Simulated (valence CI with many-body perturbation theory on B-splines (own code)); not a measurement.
# Ra LXVIII in brief

Method: relativistic CI+MBPT: three valence electrons over a frozen Dirac-Fock core [Ar], radial functions for each j: 7 s, 7 p, 8 d, 6 f, 4 g, 1 h, with the one-electron correlation potential Σ1 (screened to all orders), the two-electron term Σ2, the three-electron term Σ3, Breit, model QED; selected single and double excitations, second order for the rest, scaled by the run's own slope (own B-spline code, finite nucleus).

The last digits are not significant, and no measured levels were compared; by estimate large intervals hold to a few tenths of a per cent, small ones and those within an open d or f shell to about a per cent. The list stops below the first excitations out of the core. Only levels of the ground parity were solved; by the run's estimate the other parity begins above the list, which can be wrong where configurations are misplaced.

Levels are named by their leading jj configuration (3d3/2^4 stands for four electrons in 3d with j = 3/2), which in mixed levels can hold well under half, so a name can repeat and another be missing.

Rates and lifetimes use the calculated energies. Strong lines usually hold to 10 to 20 %, long lifetimes can be off by a factor of two.

(1) What is the ground level?

(2) What is the ionisation energy?

(3) How well does LS coupling describe the low levels?

Results:

(1) (3d3/2^3) J=3/2, composition 43 % 3d3 2D + 39 % 3d3 4F + 13 % 3d3 2P, g = 0.745.

(2) 7895 eV; NIST lists 7890 ± 40 eV (theoretical).

(3) Among the lowest 7 levels the leading LS term, summed over configurations, holds 52 % on average. For single configurations the figures are 52 % in LS and 100 % in jj coupling. Terms mix most in the J = 3/2 level at 164.21 eV, where the leading one holds 38 %.

Run time: the run behind this took 14 s on one thread of Arm Neoverse V2. The host was shared with other jobs.
